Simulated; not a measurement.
Consider the redistribution: `C[O][SnH2][S]C` + `NBF` → `C[O][SnH3]` + `CSB(N)F`.

Program: an electronic-structure code. Geometries: PBE0-D4/def2-TZVP. ΔE: electronic, gas phase. CCSD(T)/CBS is the MP2 limit (def2-TZVPP, def2-QZVPP) plus CCSD(T) − MP2 in def2-TZVPP, frozen cores. This one scheme is used for every species. DFT in def2-TZVPP. def2 core potentials past Kr. For Sn outer-core shells are correlated without core-valence functions, which leaves a few kJ/mol of doubt a bond. Each species was taken in one conformer, which may not be the lowest.

`C[O][SnH2][S]C`:

Z-matrix (Å, degrees):
```
C
O 1 1.403
H 1 1.100 2 112.9
H 1 1.099 2 112.3 3 122.1
H 1 1.094 2 108.4 3 -119.1
Sn 2 1.970 1 119.8 3 -46.5
S 6 2.373 2 103.6 1 152.7
H 6 1.705 2 110.5 1 -89.8
H 6 1.714 2 104.5 1 34.0
C 7 1.820 6 98.6 2 -54.1
H 10 1.090 7 106.4 6 174.5
H 10 1.089 7 110.8 6 56.0
H 10 1.090 7 111.4 6 -67.1
```

`NBF`:

```xyz
6

N    -0.464   -0.336    0.449
B     0.448    0.267   -0.408
F     0.231    1.523   -0.814
H    -0.349   -1.276    0.783
H    -1.290    0.130    0.785
H     1.424   -0.307   -0.795
```

`C[O][SnH3]`:

```xyz
9

C    -0.232    1.129    0.891
O     0.629    0.041    0.686
Sn    0.308   -1.156   -0.841
H     0.104    1.672    1.780
H    -1.272    0.818    1.066
H    -0.229    1.836    0.049
H    -1.255   -1.821   -0.649
H     1.549   -2.309   -0.721
H     0.399   -0.209   -2.261
```

`CSB(N)F`:

Cartesian coordinates in Å:
```
C -1.611 -0.377 0.995
S 0.196 -0.431 1.089
B 0.652 0.209 -0.548
N 1.988 0.348 -0.931
F -0.309 0.559 -1.416
H -1.978 -1.016 0.194
H -1.984 -0.745 1.949
H -1.961 0.642 0.841
H 2.245 0.702 -1.835
H 2.761 0.108 -0.338
```

```json
{"level": "PBE0", "ΔE (kcal/mol)": "0.6"}
{"level": "MP2/def2-TZVPP", "ΔE (kcal/mol)": "2.3"}
{"level": "HF/def2-QZVPP", "ΔE (kcal/mol)": "1.9"}
{"level": "MP2/CBS(def2)", "ΔE (kcal/mol)": "4.2"}
```

(1) What does CCSD(T)/CBS give? (Estimate.)

Largest T1 diagnostic among the species: 0.013.

Answers

(1) Computed: +3.3 kcal/mol. The listed levels differ from it by -2.7, -1.0, -1.4, 0.9 kcal/mol.

CCSD(T)/CBS has its own doubt, a few kJ/mol and more with outer-core shells, so smaller differences from it don't rank the levels.

Wall times of runs on species here (6 to 13 atoms): PBE0-D4/def2-TZVPP single point (4 runs), 0.45 to 5.5 s each on 2 to 4 threads, plus one NVIDIA H100 GPU for one of the runs; PBE0-D4/def2-TZVP relaxation (4 runs), 3 to 42 s each on 2 to 4 threads, plus one NVIDIA H100 GPU for one of the runs; CCSD(T)/def2-TZVPP single point (4 runs), 3.1 s to 2.1 min each on 2 to 4 threads, plus one NVIDIA H100 GPU for one of the runs; CCSD(T)/def2-QZVPP single point, 2.8 min on 2 threads. They ran on AMD EPYC 7R13 or Arm Neoverse V1 (where recorded). Some hosts and some GPUs were shared, so the times are rough. The program was a development build.
